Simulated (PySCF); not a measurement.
Steps of a relaxation of Gd(P5)(CH3)2

Gd(P5)(CH3)2 (singlet in the valence; each metal's 4f electrons, 7 of them, lie in its core potential, out of spins and levels; a saddle point, relaxed within its symmetry). PySCF 2.14.0, RKS TPSS, Gd lcecp-1-SVP with ECP53, P def2-SVP, C def2-SVP, H def2-SVP; non-relativistic Hamiltonian with scalar-relativistic core potentials where named; density fitting; no spin-orbit coupling. Origin of the start: template. Columns: position (Å) and force (eV/Å). Energies are counted from the last step; some of the 12 steps are shown. Forces carry noise of the integration grid, about 0.01 to 0.03 eV/Å.

Run from Python with OMP_NUM_THREADS=4. Where DIIS fails, smearing, a level shift and second-order steps follow.
It took 2.4 min on 4 threads of Arm Neoverse V1, on a shared host, from the converged density of the start.

```xyz
14
step 0  E = 0.652 eV
Gd    0.0000    0.0000   -0.8862     0.00    0.11   -3.62
P     0.0000    1.8000    1.4035     0.00    0.98    0.58
P    -1.7119    0.5562    1.4035    -0.92    0.17    0.42
P    -1.0580   -1.4562    1.4035    -0.31   -0.74    0.65
P     1.0580   -1.4562    1.4035     0.31   -0.74    0.65
P     1.7119    0.5562    1.4035     0.92    0.17    0.42
C     1.8366    0.0000   -2.5272    -0.52    0.04    1.20
H     1.7651    0.8900   -3.1524    -0.02    0.51   -0.39
H     2.7922    0.0000   -2.0029     0.68    0.00    0.01
H     1.7651   -0.8900   -3.1524    -0.04   -0.52   -0.38
C    -1.8366    0.0000   -2.5272     0.52    0.04    1.20
H    -1.7651   -0.8900   -3.1524     0.04   -0.52   -0.38
H    -2.7922    0.0000   -2.0029    -0.68    0.00    0.01
H    -1.7651    0.8900   -3.1524     0.02    0.51   -0.39
```

```xyz
14
step 4  E = 0.012 eV
Gd    0.0000    0.0107   -1.0890     0.00   -0.02   -0.04
P     0.0000    1.8199    1.5012     0.00   -0.18   -0.01
P    -1.7452    0.5558    1.4964     0.12   -0.02    0.08
P    -1.0704   -1.4823    1.5396     0.01    0.11    0.02
P     1.0704   -1.4823    1.5396    -0.01    0.11    0.02
P     1.7452    0.5558    1.4964    -0.12   -0.02    0.08
C     1.9127    0.0060   -2.5160     0.10    0.00   -0.20
H     1.8551    0.8913   -3.1963     0.00   -0.05    0.05
H     2.9434   -0.0040   -2.1076    -0.04    0.00    0.03
H     1.8359   -0.8822   -3.1915     0.00    0.06    0.05
C    -1.9127    0.0060   -2.5160    -0.10    0.00   -0.20
H    -1.8359   -0.8822   -3.1915     0.00    0.06    0.05
H    -2.9434   -0.0040   -2.1076     0.04    0.00    0.03
H    -1.8551    0.8913   -3.1963     0.00   -0.05    0.05
```

```xyz
14
step 7  E = 0.002 eV
Gd    0.0000    0.0086   -1.1063     0.00   -0.02   -0.01
P     0.0000    1.8072    1.5071     0.00    0.06    0.02
P    -1.7372    0.5536    1.5273    -0.05    0.01    0.00
P    -1.0692   -1.4747    1.5550    -0.01   -0.04    0.01
P     1.0692   -1.4747    1.5550     0.01   -0.04    0.01
P     1.7372    0.5536    1.5273     0.05    0.01    0.00
C     1.9236    0.0070   -2.5363    -0.05    0.01    0.03
H     1.8725    0.8911   -3.2122     0.02    0.01   -0.03
H     2.9418   -0.0019   -2.0997    -0.01    0.00    0.01
H     1.8544   -0.8829   -3.2039     0.02   -0.01   -0.03
C    -1.9236    0.0070   -2.5363     0.05    0.01    0.03
H    -1.8544   -0.8829   -3.2039    -0.02   -0.01   -0.03
H    -2.9418   -0.0019   -2.0997     0.01    0.00    0.01
H    -1.8725    0.8911   -3.2122    -0.02    0.01   -0.03
```

Question: Where does the relaxation end?

Answer: It converges at step 11 in Cs:
```xyz
14
step 11  E = 0
Gd    0.0000   -0.0011   -1.1115
P     0.0000    1.8082    1.5128
P    -1.7393    0.5531    1.5371
P    -1.0696   -1.4776    1.5673
P     1.0696   -1.4776    1.5673
P     1.7393    0.5531    1.5371
C     1.9164    0.0088   -2.5476
H     1.8858    0.8894   -3.2299
H     2.9224    0.0064   -2.0817
H     1.8763   -0.8837   -3.2153
C    -1.9164    0.0088   -2.5476
H    -1.8763   -0.8837   -3.2153
H    -2.9224    0.0064   -2.0817
H    -1.8858    0.8894   -3.2299
```

Question: How did the contacts change?

Answer: 
```csv
contact,start (Å),end (Å)
Gd1–P4 (P5),2.912,3.240
Gd1–C7 (CH3),2.463,2.395
Gd1–C11 (CH3),2.463,2.395
Gd1–P2 (P5),2.913,3.188
```


An lcecp potential fixes the number of 4f electrons, so in runs with it no electron can move into or out of that shell.
